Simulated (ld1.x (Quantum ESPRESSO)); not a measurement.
# PBE TM semilocal dataset for francium, scalar-relativistic all-electron reference.

```json
{
  "Element": "francium (Fr)",
  "Generator": "ld1.x (Quantum ESPRESSO) 7.5",
  "Type": "norm-conserving Troullier–Martins (semilocal form)",
  "Functional": "PBE",
  "Relativity": "scalar-relativistic",
  "Frozen core": "[Rn]",
  "Valence charge": "1",
  "Reference configuration": "7s1 7p0",
  "Partial waves": "7s (bound): rc 3.75 bohr; 7p (bound, empty): rc 4.10 bohr; 5f channel at 0.05 Ry: rc 6.06 bohr; 6d channel at 0.2 Ry: rc 4.25 bohr",
  "Local potential": "the d channel",
  "Core correction": "Bessel-smoothed model core, default radius (core density twice the valence density)"
}
```

All-electron outer shells of the reference configuration (PBE, scalar-relativistic, ld1.x):

| shell | level (eV) | outermost node (bohr) | outermost maximum (bohr) |
| --- | --- | --- | --- |
| 6p | -12.21 | 1.01 | 1.93 |
| 7s | -2.17 | 2.12 | 4.58 |
| 7p | -0.61 | 2.81 | 7.00 |

(1) Estimate the cutoffs (Ry, on a coarse ladder) from which the occupation-weighted sum of valence levels, in a spherical-Bessel basis at the reference potential, stays within 10 and 1 mRy of its value at 400 Ry.

(2) Tests: 7s0.5 7p0; 7s0 7p1. Which has the largest error in its energy relative to the reference configuration, and how large is it?

Results:

(1) 6 Ry and 6 Ry.

(2) 7s0.5 7p0, with -4.0 meV (all-electron minus pseudo) on +1.53 eV.

Time and hardware: the run behind this took 0.79 s on one thread (processor not recorded).
